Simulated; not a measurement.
Reaction (redistribution): `C[SiH](F)CO` + `BC(C)(C)Cl` → `C[SiH](C)CO` + `BC(C)(F)Cl`

Isolated molecules relaxed with PBE0-D4/def2-TZVP; ΔE leaves out vibrations. CBS: MP2 limit from def2 TZ/QZ plus the TZ coupled-cluster correction, frozen cores. Each species was taken in one conformer, which may not be the lowest. Close contacts that the SMILES don't draw, and that count in the energies: Cl···B 2.09 Å in `BC(C)(C)Cl`; Cl···B 2.08 Å in `BC(C)(F)Cl`.

`C[SiH](F)CO`:

Z-matrix (Å, degrees):
```
C
Si 1 1.855
H 1 1.093 2 111.3
H 1 1.092 2 110.9 3 120.6
H 1 1.094 2 110.4 3 -120.0
F 2 1.613 1 109.2 3 -60.4
C 2 1.879 1 113.4 3 56.0
H 2 1.485 1 111.8 3 -177.8
O 7 1.422 2 111.7 1 -170.4
H 7 1.095 2 109.9 1 71.4
H 7 1.101 2 110.8 1 -45.5
H 9 0.961 7 108.3 2 52.8
```

`BC(C)(C)Cl`:

Cartesian coordinates in Å:
```
B 0.850 0.046 1.391
C 0.099 0.044 0.022
C 0.077 -1.188 -0.833
C -1.031 0.999 -0.229
Cl 1.748 0.958 -0.264
H 0.604 0.905 2.185
H 1.518 -0.900 1.686
H -0.793 -1.782 -0.534
H -0.029 -0.954 -1.896
H 0.967 -1.798 -0.683
H -1.141 1.241 -1.289
H -0.915 1.918 0.344
H -1.954 0.511 0.100
```

`C[SiH](C)CO`:

Z-matrix (Å, degrees):
```
C
Si 1 1.876
H 1 1.094 2 111.7
H 1 1.093 2 110.7 3 -119.1
H 1 1.094 2 111.3 3 121.2
C 2 1.873 1 111.0 3 177.8
C 2 1.894 1 108.9 3 -61.3
H 2 1.491 1 108.7 3 57.1
H 6 1.093 2 111.2 1 179.5
H 6 1.093 2 111.0 1 -60.6
H 6 1.093 2 111.1 1 59.3
O 7 1.425 2 113.5 1 53.1
H 7 1.094 2 109.5 1 171.4
H 7 1.101 2 110.3 1 -72.4
H 12 0.960 7 108.3 2 -57.1
```

`BC(C)(F)Cl`:

```xyz
10

B     0.451   -1.228   -0.672
C    -0.332   -0.231    0.224
C     0.077    1.150    0.597
F    -1.242   -0.707    1.081
Cl   -1.143   -0.212   -1.546
H     1.447   -0.837   -1.200
H     0.167   -2.383   -0.609
H     0.721    1.577   -0.169
H    -0.789    1.792    0.764
H     0.643    1.079    1.531
```

```json
{"species": "`C[SiH](F)CO`", "CCSD(T)/CBS(def2) energy (Eh)": "-544.43359"}
{"species": "`BC(C)(C)Cl`", "CCSD(T)/CBS(def2) energy (Eh)": "-603.53988"}
{"species": "`C[SiH](C)CO`", "CCSD(T)/CBS(def2) energy (Eh)": "-484.44359"}
{"species": "`BC(C)(F)Cl`", "CCSD(T)/CBS(def2) energy (Eh)": "-663.45757"}
```

(1) Work out ΔE.

Largest T1 diagnostic among the species: 0.012.

Answers

(1) ΔE = (-484.44359) + (-663.45757) − (-544.43359) − (-603.53988) = 0.07231 Eh = +189.8 kJ/mol.

From PBE to PBE0 (25 % exact exchange), in def2-TZVPP and without D4, ΔE moves by +10.5 kJ/mol.

Wall times of runs on species here (10 to 15 atoms): PBE0-D4/def2-TZVPP single point (4 runs), 2.4 to 4.1 s each; PBE0-D4/def2-TZVP relaxation (4 runs), 29 to 31 s each; PBE0-D4/def2-TZVP vibrational analysis, 2.3 min; CCSD(T)/def2-TZVPP single point (4 runs), 1.9 to 18 min each. They ran on 4 threads of Arm Neoverse V1 or Arm Neoverse V2 (where recorded). Some hosts were shared with other jobs. The program was a development build.
